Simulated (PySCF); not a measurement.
Molecule: `O=C1CCC(O)CC1`, C$_{6}$H$_{10}$O$_{2}$.

Cartesian coordinates in Å; atom numbers follow the order of the lines, from 1:
```xyz
18

O     2.1068   -1.8213    0.5547
C     1.2692   -1.0816    0.1047
C     1.5325    0.3609   -0.2483
C     0.5150    1.2898    0.4181
C    -0.9146    0.8728    0.0742
O    -1.0982    1.0506   -1.3157
C    -1.1514   -0.5794    0.5023
C    -0.1505   -1.5148   -0.1799
H     1.4324    0.4646   -1.3309
H     2.5478    0.6320    0.0429
H     0.6387    1.2661    1.5018
H     0.6800    2.3109    0.0727
H    -1.6161    1.5252    0.6224
H    -1.9899    0.7740   -1.5509
H    -2.1698   -0.8847    0.2452
H    -1.0452   -0.6488    1.5861
H    -0.2966   -2.5439    0.1506
H    -0.2987   -1.4661   -1.2616
```

Frames of a GFN2-xTB Langevin trajectory at 300 K; GIAO PBE0/pcSseg-1 shieldings in PySCF 2.14.0 with density-fitted response routines, gas phase, non-relativistic; equivalent atoms averaged within each frame.

References, each an isolated molecule treated in the same way: ¹⁷O (336.08 ppm) vs H2O; TMS for ¹³C (186.93 ppm) and ¹H (31.72 ppm). The references are static minima.

**Question.** How do the shifts (ppm) fluctuate along the trajectory?

**Answer.** 
| time (fs) | O1 | O6 | C2 | C5 | C3/C8 | C4/C7 | H13 | H9/H18 | H12/H15 | H10/H17 |
| --- | --- | --- | --- | --- | --- | --- | --- | --- | --- | --- |
| 250 | 747.6 | 59.4 | 229.7 | 77.3 | 40.0 | 39.3 | 5.83 | 2.68 | 2.46 | 2.39 |
| 425 | 670.4 | 81.0 | 204.9 | 70.9 | 36.3 | 35.2 | 5.49 | 2.63 | 2.32 | 2.37 |
| 625 | 716.8 | 71.1 | 229.8 | 69.3 | 40.9 | 45.0 | 4.17 | 3.19 | 2.60 | 2.83 |
| 800 | 651.0 | 56.6 | 204.4 | 64.5 | 42.2 | 43.1 | 4.29 | 2.80 | 3.18 | 1.28 |
| 1000 | 665.3 | 83.9 | 210.8 | 64.5 | 36.6 | 46.2 | 4.56 | 3.01 | 3.09 | 1.26 |
| mean of frames | 690.2 | 70.4 | 215.9 | 69.3 | 39.2 | 41.8 | 4.87 | 2.86 | 2.73 | 2.03 |
| standard deviation | 40.5 | 12.3 | 12.9 | 5.3 | 2.6 | 4.5 | 0.75 | 0.23 | 0.38 | 0.71 |

5 frames give an uncertainty of the mean of about the standard deviation over 2.2 at best, since frames this close in time may not be independent; classical motion lacks zero-point vibration, and the reference would need the same averaging.

Timing: 5 timed runs behind this (PBE0/pcSseg-1 NMR shielding; inputs of 18 atoms) took 29 to 30 s of wall time each (median 29 s), on one thread of Arm Neoverse V1. The hosts were shared with other jobs, which can slow a run.
